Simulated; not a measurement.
`FC(F)[O][ZnH]` + `[SH][GaH2]` → `[ZnH][S][GaH2]` + `OC(F)F` at 400 K and 1 bar (ligand exchange at a Zn–O bond).

Computed with an electronic-structure code on PBE0-D4/def2-TZVP structures; ΔE is electronic, products minus reactants. CBS: MP2 limit from def2 TZ/QZ plus the TZ coupled-cluster correction, frozen cores. For Ga outer-core shells are correlated without core-valence functions, which leaves a few kJ/mol of doubt a bond. Scalar relativity is left out up to krypton. One conformer a species, not always the lowest.

```tsv
species	CCSD(T)/CBS energy (Eh)	H − E (kJ/mol)	S (J/(mol·K))
`FC(F)[O][ZnH]`	-2092.41029	114.2	369.3
`[SH][GaH2]`	-2323.53734	79.9	297.4
`[ZnH][S][GaH2]`	-4101.94463	84.9	363.7
`OC(F)F`	-314.01610	117.8	293.0
```

H − E and S are ideal-gas, rigid-rotor, harmonic terms from PBE0-D4/def2-TZVP, for one conformer and one mirror image of each species. 1 Eh = 2625.50 kJ/mol, R = 8.31446 J/(mol·K).

By hand: ΔE, ΔH, ΔS and ΔG.

ΔE = (-4101.94463) + (-314.01610) − (-2092.41029) − (-2323.53734) = -0.01310 Eh = -34.4 kJ/mol. Δ(H − E) = 84.9 + 117.8 − 114.2 − 79.9 = 8.6, so ΔH = -25.8 kJ/mol. ΔS = 363.7 + 293.0 − 369.3 − 297.4 = -10.0 J/(mol·K). ΔG = -25.8 − 400 × (-10.0)/1000 = -21.8 kJ/mol.

By hand: the equilibrium constant, and the temperature at which ΔG would vanish if ΔH and ΔS stayed fixed.

log₁₀ K = −ΔG/(RT ln 10) = 2.8. ΔG = 0 at ΔH/ΔS = 2580 K, far beyond where these terms or the molecules hold.

The number of gas molecules stays the same, so ΔS is small and ΔH decides. A doubt of 5 kJ/mol in ΔE shifts log₁₀ K by 0.7 here. Other conformers and mirror images would add mixing entropy, several J/(mol·K) or more a flexible species. Modes under 60 cm⁻¹, often nearly free rotors, make the harmonic entropy too high. These are equilibria of isolated gas molecules and say nothing of rates. Largest T1 diagnostic: 0.015 (customary marks: 0.02 for closed shells, 0.045 for open ones).

Wall-clock times of runs on species here (5 to 7 atoms): PBE0-D4/def2-TZVP relaxation (4 runs), 8.5 to 49 s each; PBE0-D4/def2-TZVP vibrational analysis (4 runs), 30 s to 2.5 min each. They ran on 2 to 4 threads of Arm Neoverse N1 or Intel Xeon 6975P-C (where recorded). Some hosts were shared with other jobs. The program was a development build.
